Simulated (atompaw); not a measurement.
## Building the PAW (atompaw) potential for Ra (LDA (PW92), scalar-relativistic).

atompaw 4.2.0.5 was run on this input:

```
Ra 88
LDA-PW scalarrelativistic loggrid 2001 logderivrange -2 5 176
7 7 6 4 0 0
7 1 0
6 2 0
0 0 0
c
c
c
c
c
c
v
c
c
c
c
c
v
c
c
c
v
c
2
3.00 2.55 2.35 1.85
y
3.25
n
y
2.15
n
y
5
n
bloechl besselshape
3 0 troulliermartins
PWSCFOUT
UPFDX 0.0125d0 UPFXMIN -7.d0 UPFZMESH 88.d0
END
```

Command:

```bash
atompaw < Ra.input > Ra.log
```

Output (summary file):

```
[... start of the log left out ...]

 Exchange-correlation type: LDA, Perdew-Wang correlation

 Radial integration grid is logarithmic
 r0 =   7.8597703E-05 h =   6.9165979E-03   n =      2001 rmax =   8.0000000E+01

 Scalar relativistic calculation

 SCatom converged in   4 iterations
   nz     =  88.00
   delta  =       1.121874273685E-15

 Valence Electron Orbital energies:
  n  l      occupancy      energy
   7  0      2.0000000E+00 -2.5143430E-01
   7  1      0.0000000E+00 -7.7699489E-02
   6  2      0.0000000E+00 -1.0531551E-01

 Total energy
   Total                    :   -49923.06241425539338
   Valence                  :     -847.54107254588428

 PAW parameters:
       lmax =            2
         rc =    3.0148020275862750
        irc =         1527
   rc_shape =    2.5536689001863677
    rc_vloc =    2.3502677825783804
    rc_core =    1.8577314237711846

iter nodes cp cpmin cpmax 999 1 -2.0802517E+01 -1.0000000E+02 -2.0712603E+01
iter nodes del 999 1 3.9486769417446048
bsolv iter cp 1000 -20.951773172405577
iter nodes cp cpmin cpmax 1000 1 -2.0951773E+01 -1.0000000E+02 -2.0712603E+01
iter nodes del 1000 1 4.7761076989060411
terminating projector 1000
```

The run stopped because the iteration for the Blöchl projector did not settle.

The run took about 12 s on one core of a shared server CPU.
